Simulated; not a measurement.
Program: an electronic-structure code. Geometries: PBE0-D4/def2-TZVP. ΔE: electronic, gas phase. CCSD(T)/CBS is the MP2 limit (def2-TZVPP, def2-QZVPP) plus CCSD(T) − MP2 in def2-TZVPP, frozen cores. DFT in def2-TZVPP. For Ga outer-core shells are correlated without core-valence functions, which leaves a few kJ/mol of doubt a bond. Scalar relativity is left out up to krypton. Each species was taken in one conformer, which may not be the lowest.

`[OH][Ga]([SH])[SiH2]F` + `OC[SiH2]F` → `[OH][Ga]([OH])[SH]` + `F[SiH2]C[SiH2]F`  (redistribution)

```
             level  ΔE (kJ/mol)
               PBE       -150.4
              PBE0       -161.5
    MP2/def2-TZVPP       -197.4
SCS-MP2/def2-TZVPP       -190.5
CCSD(T)/def2-TZVPP       -181.9
    MP2/def2-QZVPP       -197.2
     MP2/CBS(def2)       -196.1
    CCSD/CBS(def2)       -180.8
```

Question: What does CCSD(T)/CBS give? (Estimate.)

Answer: The calculation gave: -180.6 kJ/mol. The listed levels differ from it by 30.2, 19.1, -16.8, -9.9, -1.3, -16.6, -15.5, -0.2 kJ/mol.

Largest T1 diagnostic among the species: 0.014.

From PBE to PBE0 (25 % exact exchange), in def2-TZVPP and without D4, ΔE moves by −11.1 kJ/mol.

CCSD(T)/CBS has its own doubt, a few kJ/mol and more with outer-core shells, so smaller differences from it don't rank the levels.

Wall-clock times of runs on species here (7 to 11 atoms): PBE0-D4/def2-TZVPP single point (4 runs), 2.2 to 4.5 s each; PBE0-D4/def2-TZVP vibrational analysis (3 runs), 99 s to 2.2 min each. They ran on 2 to 4 threads of various AMD EPYC, Arm Neoverse and Intel Xeon processors (where recorded). Some hosts were shared, and the program was a development build.
